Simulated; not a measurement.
Two isomers of C2H6OSi: A = `C[SiH]1CO1`, B = `C=C[SiH2]O`.

Computed with an electronic-structure code on PBE0-D4/def2-TZVP structures; ΔE is electronic, products minus reactants. CCSD(T)/CBS adds triple-zeta CCSD(T) − MP2 to the extrapolated MP2 energy (def2 sets, frozen cores). DFT in def2-TZVPP. B3LYP here is the variant with VWN-RPA as its local correlation; programs differ in this. One conformer a species, not always the lowest.

Question: Which is lower in electronic energy at CCSD(T)/CBS, and by how much? (Best estimate.)

Answer: Computed: B, by 85.4 kJ/mol.

Question: Give E(B) − E(A) in kJ/mol with r2SCAN-D4, BLYP-D4, B2PLYP, CCSD(T)/def2-TZVPP, B3LYP, ωB97M-V, LDA (SPW92). (An estimate is asked.)

Answer: the program gave: r2SCAN-D4 -66.6, BLYP-D4 -81.8, B2PLYP -83.3, CCSD(T)/def2-TZVPP -85.1, B3LYP -83.1, ωB97M-V -75.6, LDA (SPW92) -49.2. None reverses the order clearly.

Question: Does the order hold for the free energy at 298.15 K (harmonic terms from PBE0-D4)? (Best estimate.)

Answer: The calculation gave: Yes: G(B) − G(A) = -93.5 kJ/mol, for one conformer each.

Largest T1 diagnostic: 0.013.

In def2-TZVPP, CCSD(T) changes the Hartree–Fock value by +30.2 kJ/mol (the triples alone add +3.0 kJ/mol) and MP2 changes it by +35.7 kJ/mol. At CCSD(T), def2-SVP lies −6.9 kJ/mol from the extrapolated value and def2-TZVPP +0.3 kJ/mol.

Wall-clock times of runs on species here (10 atoms): BLYP-D4/def2-TZVPP single point (2 runs), 2.5 to 3.9 s each; r2SCAN-D4/def2-TZVPP single point (2 runs), 6 to 10 s each; wB97M-V/def2-TZVPP single point (2 runs), 13 to 23 s each; PBE0-D4/def2-TZVP vibrational analysis (2 runs), 2.3 to 4 min each. They ran on 2 threads of Arm Neoverse V2 (where recorded). Some hosts were shared with other jobs. The program was a development build.
